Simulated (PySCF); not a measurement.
Finite-field polarisability of Kr²⁺ (krypton, charge +2)

[Ar] 3d10 4s2 4p4, high-spin 3P determinant. All numbers are calculated (PySCF 2.14, a scalar-relativistic core potential, in aug-cc-pVTZ-PP with one added diffuse shell each of s, d, f type with ECP10MDF (7s5p5d3f, 68 functions)). Frozen: 3s2 3p6 3d10. Energy changes in a uniform field (μhartree):

| axis | F (au) | HF | MP2 | CCSD | CCSD(T) |
| --- | --- | --- | --- | --- | --- |
| x | 0.0052 | -100.847 | -100.316 | -100.052 | -100.064 |
| x | 0.0104 | -403.424 | -401.302 | -400.247 | -400.296 |
| y | 0.0052 | -100.124 | -100.487 | -100.299 | -100.409 |
| y | 0.0104 | -400.562 | -402.016 | -401.264 | -401.705 |

By symmetry the remaining axis equals x.

(1) Derive α along x at CCSD(T) from the two fields.

(2) And the mean polarisability at each level?

## Answers

(1) With ΔE = −αF²/2 − γF⁴/24, α = −(16 ΔE(F) − ΔE(2F))/(6F²) = 7.401 bohr³.

(2) The components xx, yy, zz at CCSD(T) are 7.401, 7.426, 7.401, the third axis being equal by symmetry to one of the two computed. Means: HF 7.441, MP2 7.424, CCSD 7.406, CCSD(T) 7.409 bohr³.
